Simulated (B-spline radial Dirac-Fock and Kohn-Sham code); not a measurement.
Th: input and output of one calculation

ΔSCF core binding energies without Breit or QED terms, calculated with a B-spline atomic structure program. Keys: rel is the Hamiltonian (dirac, or spin-free x2c and nr, where L3 and M5 stand for the whole 2p and 3d shells), method is hf or an exchange,correlation pair (spin-unpolarised, also for the hole states), nuc the nuclear model, radius_factor scales its radius, rmax is the box in bohr, h the logarithmic mesh step, order the B-spline order, points the quadrature points per cell, c_factor scales the speed of light, and damp, ndamp, maxit and tol steer the iteration. The run stops when the commutator error falls below 10·tol·max(1, Z/10), or the numerical noise floor, and the energy has settled to about 1e-8 Ha; the virial ratio is −V/T.

Input (task.json):

```json
{"items": [{"Z": 90, "q": 0, "cfg": [[1, 0, 2], [2, 0, 2], [2, 1, 6], [3, 0, 2], [3, 1, 6], [3, 2, 10], [4, 0, 2], [4, 1, 6], [4, 2, 10], [4, 3, 14], [5, 0, 2], [5, 1, 6], [5, 2, 10], [6, 0, 2], [6, 1, 6], [6, 2, 2], [7, 0, 2]], "A": 232, "rrms": 5.7848, "do": "settings", "holes": ["K", "L3", "M5"],
  "settings": [{"rel": "dirac", "method": "hf", "nuc": "fermi", "radius_factor": 100000.0, "rmax": 45.0, "h": 0.3, "order": 8, "points": 10, "c_factor": 1.0, "maxit": 82, "damp": 0.5, "ndamp": 3, "tol": 1e-08}]}]}
```

Command: `python xray2_run.py task.json out`

Ground-state iterations:

```
iter   energy (Ha)        error
   1     -198.02922919  1.20e+00
   2     -114.21072301  1.63e+00
   3     -326.74244036  2.83e-01
   4     -332.92374852  1.29e-01
   5     -330.67124795  1.93e-01
   6     -335.35474498  5.58e-02
   7     -335.34361664  9.53e-02
   8     -336.46110734  9.82e-03
   9     -336.49126966  2.80e-03
  10     -336.49405744  2.29e-03
  11     -336.49539556  4.42e-04
  12     -336.49544029  1.08e-04
  13     -336.49544523  2.52e-05
  14     -336.49544548  9.51e-06
  15     -336.49544554  3.67e-06
  16     -336.49544555  4.47e-07
```

The ground state converged in 16 iterations, with total energy -336.49545 Ha, virial ratio 30.42015 and highest orbital energy -0.49 eV. ΔSCF binding energies: K (1s) 19.48 eV, L3 (2p3/2) 18.86 eV, M5 (3d5/2) 17.61 eV.

Question: One setting is unsound. Which, and why?

Answer: radius_factor inflates the nucleus far beyond its size, which weakens the binding of the inner electrons. With the default settings (Dirac Hartree-Fock): The ground state converged in 12 iterations, with total energy -26510.48837 Ha, virial ratio 1.82738 and highest orbital energy -5.70 eV. ΔSCF binding energies: K (1s) 110332.2 eV, L3 (2p3/2) 16362.4 eV, M5 (3d5/2) 3347.8 eV.
